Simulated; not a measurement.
Results of a calculation; reference values are marked as such.
Species: Ru3+. Configuration: [Kr] 4d5.

Code: a radial shooting solver on a logarithmic mesh with Libxc functionals. Model: Dirac Kohn-Sham, exchange-only LDA, spin-unpolarised, spherical densities, finite nucleus; open shells fill j = l - 1/2 first; Fermi nuclear charge, rms radius 4.4809 fm.

Energy parts (Ry):
| part | energy |
|---|---|
| total | -9041.92577 |
| kinetic | 9412.62789 |
| electron-nucleus | -21792.37745 |
| Hartree | 3585.82980 |
| exchange | -248.00601 |

Orbitals (lengths in bohr, moments of r in powers of bohr; <r^-3> diverges for s and p1/2):
orbital  occ.  eigenvalue (Ry)   <1/r>   <r^-3>      <r^4>      <r>  small-component weight
1s1/2       2        -1611.723   45.83        -  5.930e-06  0.03347                2.58e-02
2s1/2       2        -233.8397   10.48        -   0.001079   0.1455                5.33e-03
2p1/2       2        -216.3987   10.47        -  0.0007095   0.1237                5.35e-03
2p3/2       4        -206.7931   9.916     2798  0.0008032   0.1285                5.16e-03
3s1/2       2        -43.16153   3.619        -    0.05359   0.4033                1.45e-03
3p1/2       2        -36.39023   3.524        -    0.05432   0.3962                1.40e-03
3p3/2       4        -34.75942   3.390    481.9    0.06015   0.4069                1.35e-03
3d3/2       4        -22.72634   3.215    72.04    0.05871   0.3824                1.24e-03
3d5/2       6        -22.40826   3.180    68.34    0.06065   0.3859                1.22e-03
4s1/2       2         -8.02778   1.365        -      2.009    1.010                3.56e-04
4p1/2       2         -5.98388   1.248        -      2.887    1.090                3.07e-04
4p3/2       4         -5.72397   1.208    76.89      3.209    1.119                2.93e-04
4d3/2       4         -2.65691  0.9184    7.053      10.73    1.444                1.80e-04
4d5/2       1         -2.62653  0.9091    6.650      11.12    1.457                1.77e-04
5s1/2       0         -2.05001  0.5136        -      74.78    2.535                7.01e-05
5p1/2       0         -1.58165  0.4454        -      132.1    2.909                5.53e-05
5p3/2       0         -1.54494  0.4356    10.97      143.1    2.970                5.36e-05
5d3/2       0         -0.92030  0.3169    1.022      566.2    4.160                3.32e-05
5d5/2       0         -0.91587  0.3154   0.9751      577.7    4.181                3.30e-05
4f5/2       0         -0.67950  0.2810  0.05538      787.1    4.313                1.79e-05
4f7/2       0         -0.67940  0.2808  0.05517      787.9    4.315                1.79e-05

The highest occupied level is 4d5/2 at -35.736 eV. For comparison, the ionisation energy in NIST's Atomic Spectra Database is 45 eV (theoretical). In exact Kohn-Sham theory the highest level is minus the ionisation energy, but local and semilocal functionals leave it too shallow, through self-interaction and a potential that decays too fast; potentials with the right tail come closer. The electron density at the nucleus is 1.096e+05 e/bohr^3. Summed over all electrons, <r^2> = 26.55 bohr^2, which gives a Langevin (diamagnetic) susceptibility term of -21 x 10^-6 cm^3/mol.

Beside tabulated values, note that spin-unpolarised runs miss the spin-polarisation part of the exchange energy of open shells.

The calculation behind this took 0.16 s (wall time) on one thread (processor not recorded).
